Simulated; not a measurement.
Values are calculated unless marked as measured or tabulated.
Valence configurations of the mendelevium ion Md+ (all share [Rn]). Level of theory: scalar-relativistic Kohn-Sham, r2SCAN, spin-polarised, spherical densities, finite nucleus; open shells are filled with parallel spins first (spin-orbit coupling, left out, can overturn this in heavy ions); meta-GGA in the generalised Kohn-Sham scheme; Fermi nuclear charge, rms radius 5.89 fm (estimated from 0.836 A^(1/3) + 0.57 fm) (a radial shooting solver on a logarithmic mesh with Libxc functionals). Energies are relative to 5f13 7s1; eigenvalues in eV for spin up.

[
 {"valence": "5f13 7s1", "E (eV)": "0.000", "moment (Bohr magnetons)": "2", "e(5f)": "-12.784", "e(6d)": "-", "e(7p)": "-", "e(7s)": "-10.128"},
 {"valence": "5f11 7s1 7p2", "E (eV)": "24.512", "moment (Bohr magnetons)": "6", "e(5f)": "-29.786", "e(6d)": "-", "e(7p)": "-8.864", "e(7s)": "-15.395"},
 {"valence": "5f13 7p1", "E (eV)": "4.562", "moment (Bohr magnetons)": "2", "e(5f)": "-14.614", "e(6d)": "-", "e(7p)": "-6.333", "e(7s)": "-"},
 {"valence": "5f14", "E (eV)": "-0.528", "moment (Bohr magnetons)": "0", "e(5f)": "-6.807", "e(6d)": "-", "e(7p)": "-", "e(7s)": "-"},
 {"valence": "5f13 6d1", "E (eV)": "3.681", "moment (Bohr magnetons)": "2", "e(5f)": "-11.914", "e(6d)": "-5.709", "e(7p)": "-", "e(7s)": "-"},
 {"valence": "5f12 7s2", "E (eV)": "5.050", "moment (Bohr magnetons)": "2", "e(5f)": "-19.529", "e(6d)": "-", "e(7p)": "-", "e(7s)": "-11.306"},
 {"valence": "5f12 6d1 7s1", "E (eV)": "7.056", "moment (Bohr magnetons)": "4", "e(5f)": "-18.055", "e(6d)": "-7.980", "e(7p)": "-", "e(7s)": "-11.353"},
 {"valence": "5f12.5 7s1.5", "E (eV)": "2.126", "moment (Bohr magnetons)": "2", "e(5f)": "-16.120", "e(6d)": "-", "e(7p)": "-", "e(7s)": "-10.754"},
 {"valence": "5f11 6d1 7s2", "E (eV)": "15.997", "moment (Bohr magnetons)": "4", "e(5f)": "-24.986", "e(6d)": "-10.103", "e(7p)": "-", "e(7s)": "-12.390"},
 {"valence": "5f12 6d2", "E (eV)": "10.262", "moment (Bohr magnetons)": "4", "e(5f)": "-16.827", "e(6d)": "-7.241", "e(7p)": "-", "e(7s)": "-"}
]

NIST lists [Rn] 5f13 7s1 as the ground configuration; this level of theory puts 5f14 lower, by 0.528 eV. The energies are those of spherical high-spin densities, not of single terms.

Timing: 10 timed runs behind this took 0.32 to 0.44 s of wall time each (median 0.35 s), on one thread (processor not recorded).
